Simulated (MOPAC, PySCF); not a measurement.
C4H12ClInN2, SMILES `C[N](C)[In]([Cl])[N](C)C` (C–N–In–Cl torsion -4°, Cl–In–N–C torsion 4°), neutral singlet in the gas phase. 

Cartesian coordinates (Å):
```xyz
20

C     -3.0573    -0.1974    -0.7570
N     -1.8311    -0.1761    -0.0056
C     -2.0097    -0.1585     1.4197
In    -0.0522     0.0080    -0.9281
Cl    -0.1882     0.0276    -3.2827
N      1.8282     0.0727    -0.2143
C      2.9525     0.2202    -1.0992
C      2.1626     0.1215     1.1819
H     -3.6967     0.6840    -0.5420
H     -2.8569    -0.2043    -1.8391
H     -3.6618    -1.0981    -0.5249
H     -2.5736    -1.0467     1.7719
H     -2.5727     0.7339     1.7656
H     -1.0453    -0.1594     1.9506
H      3.4815     1.1844    -0.9493
H      3.7000    -0.5847    -0.9452
H      2.6342     0.1780    -2.1519
H      2.8820    -0.6770     1.4575
H      2.6301     1.0856     1.4730
H      1.2743    -0.0138     1.8178
```
Charge 0, spin multiplicity 1.

All levels are single points at this geometry (PBE0-D3(BJ)/def2-SVP); Pople sets use spherical d functions. Orbital energies aren't observables, and empty levels follow the basis.

AM1 in MOPAC gives dipole (D) = 2.39.

Q: Estimate the dipole (D) from each of these levels: TPSSh-D3(BJ)/def2-TZVP in PySCF; B3LYP/6-311+G** (LANL2DZ on In) in PySCF; BP86/6-31G* (LANL2DZ on In) in PySCF; M06-2X/6-31G* (LANL2DZ on In) in PySCF; PBE/6-31G* (LANL2DZ on In) in PySCF; PM3 in MOPAC; PM6 in MOPAC; PM7 in MOPAC.

A: 
```json
[
 {"level": "TPSSh-D3(BJ)/def2-TZVP in PySCF", "dipole (D)": "2.99"},
 {"level": "B3LYP/6-311+G** (LANL2DZ on In) in PySCF", "dipole (D)": "3.18"},
 {"level": "BP86/6-31G* (LANL2DZ on In) in PySCF", "dipole (D)": "3.37"},
 {"level": "M06-2X/6-31G* (LANL2DZ on In) in PySCF", "dipole (D)": "3.34"},
 {"level": "PBE/6-31G* (LANL2DZ on In) in PySCF", "dipole (D)": "3.37"},
 {"level": "PM3 in MOPAC", "dipole (D)": "2.56"},
 {"level": "PM6 in MOPAC", "dipole (D)": "3.71"},
 {"level": "PM7 in MOPAC", "dipole (D)": "4.47"}
]
```
